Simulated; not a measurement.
Reactions of CH4ClFGe (`[F][GeH2][CH2]Cl`).

Program: an electronic-structure code. Geometries: PBE0-D4/def2-TZVP. ΔE: electronic, gas phase. CCSD(T)/CBS adds triple-zeta CCSD(T) − MP2 to the extrapolated MP2 energy (def2 sets, frozen cores). This one scheme is used for every species. DFT in def2-TZVPP. Elements past krypton have def2 core potentials. For Ge, Te outer-core shells are correlated without core-valence functions, which leaves a few kJ/mol of doubt a bond. Scalar relativity is left out up to krypton. Each species was taken in one conformer, which may not be the lowest.

```tsv
reaction	B2PLYP (kJ/mol)	ωB97M-V (kJ/mol)
`[F][GeH2][CH2]Cl` + `BC` → `B[CH2][GeH2][F]` + `CCl`	-29	-28
`[F][GeH2][CH2]Cl` + fluoromethane → `FC[CH2][GeH2][F]` + HCl	-47	-50
`[F][GeH2][CH2]Cl` + `[CH3][Zn][TeH]` → `[CH3][Zn][Te][GeH2][F]` + `CCl`	-105	-108
`[F][GeH2][CH2]Cl` + CH₄ → `[CH3][GeH2][CH2]Cl` + H–F	81	75
`[F][GeH2][CH2]Cl` + `[OH][GeH3]` → `[F][GeH2][O][GeH3]` + `CCl`	-79	-74
`[F][GeH2][CH2]Cl` + `C#N` → `N#CCCl` + `[F][GeH3]`	9	12
`[F][GeH2][CH2]Cl` + `[NH2][GeH3]` → `[F][GeH2][NH][GeH3]` + `CCl`	-55	-52
```

(1) Give the CCSD(T)/CBS values in the same order. (Estimate.)

Largest T1 diagnostic: 0.014, for `C#N`.

Answers

(1) The program gave: -30, -51, -107, 65, -74, 19, -54 kJ/mol.

Wall times of runs on species here: PBE0-D4/def2-TZVP vibrational analysis (14 runs), 1.2 to 82 s each. They ran on 2 to 4 threads of various AMD EPYC, Arm Neoverse and Intel Xeon processors (where recorded), plus one NVIDIA H100 GPU for 2 of the runs. Some shared hosts and GPUs; development build.
